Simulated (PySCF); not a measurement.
**Finite-field polarisability of O⁻ (oxygen, charge -1)**

[He] 2s2 2p5, 2P determinant. All numbers are calculated (PySCF 2.14, scalar relativity by spin-free X2C-1e, in x2c-QZVPPall with one added diffuse shell each of s, p, d, f type (8s5p4d3f1g, 73 functions)). Frozen: 1s2. Energy changes in a uniform field (μhartree):

```csv
axis,F (au),HF,MP2,CCSD,CCSD(T)
x,0.0045,-101.084,-123.861,-119.808,-125.565
x,0.009,-404.490,-495.752,-479.542,-502.626
y,0.0035,-97.361,-121.580,-118.480,-127.136
y,0.007,-390.179,-486.539,-474.584,-509.203
```

By symmetry the remaining axis equals y.

**Question.** Derive α along x at CCSD(T) from the two fields.

**Answer.** With ΔE = −αF²/2 − γF⁴/24, α = −(16 ΔE(F) − ΔE(2F))/(6F²) = 12.40 bohr³.

**Question.** And the mean polarisability at each level?

**Answer.** The components xx, yy, zz at CCSD(T) are 12.40, 20.75, 20.75, the third axis being equal by symmetry to one of the two computed. Means: HF 13.92, MP2 17.31, CCSD 16.83, CCSD(T) 17.96 bohr³.

The polarisability of an anion needs two sets of diffuse s and p functions; this basis lacks them, so these values show the method and not the converged property.
